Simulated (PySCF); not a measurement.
Cl6W, charge +1, doublet, at a GFN2-xTB geometry (such geometries of metal compounds can be far from the true shape) (the multiplicity is a formal guess) (core potentials on W); DF-PBE/def2-SV(P) run with PySCF.

This input is right and runs as meant.

Here is a job for PySCF.
```python
from pyscf import gto, scf, dft

mol = gto.M(
    atom='''
W    -0.095870   -0.052543    0.201437
Cl    1.910165    0.840705   -1.067075
Cl    0.869052    0.198377    2.145533
Cl   -0.295857    0.044036   -2.324800
Cl   -2.104466   -0.875460    0.450235
Cl   -0.801419    2.056836    0.102828
Cl    0.839843   -2.035778   -0.183563
''',
    basis='def2-sv(p)',
    ecp={'W': 'def2-sv(p)'},
    charge=1,
    spin=1,
    verbose=4,
)

mf = dft.UKS(mol)
mf.xc = 'pbe'
mf = mf.density_fit(auxbasis='def2-universal-jkfit')
mf.kernel()
```

It converges to -2826.19211 Eh.

Edit:
```diff
     atom='''
-W    -0.095870   -0.052543    0.201437
-Cl    1.910165    0.840705   -1.067075
-Cl    0.869052    0.198377    2.145533
-Cl   -0.295857    0.044036   -2.324800
-Cl   -2.104466   -0.875460    0.450235
-Cl   -0.801419    2.056836    0.102828
-Cl    0.839843   -2.035778   -0.183563
+W    -0.09587042   -0.05254295    0.20143651
+Cl    1.91016523    0.84070503   -1.06707541
+Cl    0.86905186    0.19837681    2.14553329
+Cl   -0.29585744    0.04403604   -2.32480006
+Cl   -2.10446551   -0.87546033    0.45023518
+Cl   -0.80141856    2.05683636    0.10282837
+Cl    0.83984273   -2.03577753
 ''',
```

What happens when this is run?

The z coordinate of atom 7 was lost. The program stops before any SCF cycle: `ValueError: Coordinates error in Cl    0.83984273   -2.03577753`.

Edit:
```diff
     atom='''
-W    -0.095870   -0.052543    0.201437
-Cl    1.910165    0.840705   -1.067075
-Cl    0.869052    0.198377    2.145533
-Cl   -0.295857    0.044036   -2.324800
-Cl   -2.104466   -0.875460    0.450235
-Cl   -0.801419    2.056836    0.102828
-Cl    0.839843   -2.035778   -0.183563
+W    -0.18116884   -0.09929179    0.38065984
+Cl    3.60968914    1.58870226   -2.01648028
+Cl    1.64227000    0.37487784    4.05447031
+Cl   -0.55908953    0.08321606   -4.39323541
+Cl   -3.97686345   -1.65438026    0.85082118
+Cl   -1.51446159    3.88685740    0.19431746
+Cl    1.58707275   -3.84706198   -0.34688315
 ''',
```

Predict the outcome of the edited job.

Coordinates in bohr were typed where the program reads ångström. The run doesn't converge: `SCF not converged.`.

Edit:
```diff
 mf = mf.density_fit(auxbasis='def2-universal-jkfit')
-mf.kernel()
+mf.kernel
+print('E =', mf.e_tot)
```

What does the program do after this edit?

mf.kernel was named but not called. No SCF is run; the script ends without an error and prints an energy of 0.
